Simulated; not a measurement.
Reactions of C$_{4}$H$_{7}$NO, SMILES `CC1=NCCO1`.

Gas-phase electronic energies from the program, PBE0-D4/def2-TZVP geometries. CCSD(T)/CBS is the MP2 limit (def2-TZVPP, def2-QZVPP) plus CCSD(T) − MP2 in def2-TZVPP, frozen cores. DFT in def2-TZVPP. Each species was taken in one conformer, which may not be the lowest.

```tsv
reaction	PBE-D4 (kJ/mol)	ωB97M-V (kJ/mol)	ωB97X-V (kJ/mol)	MP2/CBS(def2) (kJ/mol)
`CC1=NCCO1` → `COCCC#N`	84	68	76	59
`CC1=NCCO1` + `[CH3][Al]([SH])[Cl]` → `C[S][Al]([CH3])[Cl]` + `C1=NCCO1`	45	51	51	48
`CC1=NCCO1` + `N[SiH](O)S` → `CS[SiH](N)O` + `C1=NCCO1`	41	46	46	43
`CC1=NCCO1` → `C=C(C=N)OC`	131	131	143	135
```

Question: Give the CCSD(T)/CBS values in the same order. (Best estimate.)

Answer: Computed: 62, 48, 44, 125 kJ/mol.

Largest T1 diagnostic: 0.014, for `C1=NCCO1`.

Wall times of runs on species here: PBE0-D4/def2-TZVP vibrational analysis (6 runs), 1.8 to 3.8 min each. They ran on 2 to 4 threads of Arm Neoverse V1 (where recorded). Some shared hosts; development build.
